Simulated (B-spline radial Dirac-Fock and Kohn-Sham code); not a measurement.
## X-ray scattering factor of O

System: atomic oxygen in the configuration [He] 2s1 2p5 (an excited configuration).

Method: Dirac-Fock densities. Computed with a B-spline atomic structure program. f₀ is the Fourier transform of the spherical electron density, S the Waller-Hartree incoherent function, and s = sin θ/λ. The electron scattering factor follows from the Mott-Bethe formula f_e = 0.023934 Å⁻¹·(Z − f₀)/s².

| s (Å⁻¹) | f₀ | S | f_e (Å) |
| --- | --- | --- | --- |
| 0 | 8.000 | 0.000 | – |
| 0.05 | 7.787 | 0.338 | 2.036 |
| 0.1 | 7.211 | 1.191 | 1.888 |
| 0.15 | 6.417 | 2.224 | 1.684 |
| 0.2 | 5.561 | 3.182 | 1.459 |
| 0.25 | 4.753 | 3.966 | 1.243 |
| 0.3 | 4.051 | 4.573 | 1.050 |
| 0.35 | 3.471 | 5.036 | 0.885 |
| 0.4 | 3.008 | 5.389 | 0.747 |
| 0.45 | 2.646 | 5.660 | 0.633 |
| 0.5 | 2.365 | 5.872 | 0.539 |
| 0.6 | 1.981 | 6.182 | 0.400 |
| 0.7 | 1.745 | 6.409 | 0.306 |
| 0.8 | 1.589 | 6.596 | 0.240 |
| 0.9 | 1.473 | 6.760 | 0.193 |
| 1 | 1.377 | 6.911 | 0.159 |
| 1.1 | 1.290 | 7.048 | 0.133 |
| 1.2 | 1.207 | 7.174 | 0.113 |
| 1.4 | 1.050 | 7.389 | 0.085 |
| 1.6 | 0.904 | 7.556 | 0.066 |
| 1.8 | 0.772 | 7.682 | 0.053 |
| 2 | 0.655 | 7.774 | 0.044 |
| 2.5 | 0.430 | 7.904 | 0.029 |
| 3 | 0.284 | 7.959 | 0.021 |
| 3.5 | 0.191 | 7.982 | 0.015 |
| 4 | 0.131 | 7.991 | 0.012 |
| 5 | 0.066 | 7.998 | 0.008 |
| 6 | 0.036 | 7.999 | 0.005 |

f₀ starts at the number of electrons, 8, and has fallen to half at s ≈ 0.30 Å⁻¹. The sum of ⟨r²⟩ over the electrons is 11.85 bohr². It fixes the forward electron scattering factor, f_e(0) = (a₀/3)Σ⟨r²⟩ = 2.090 Å.
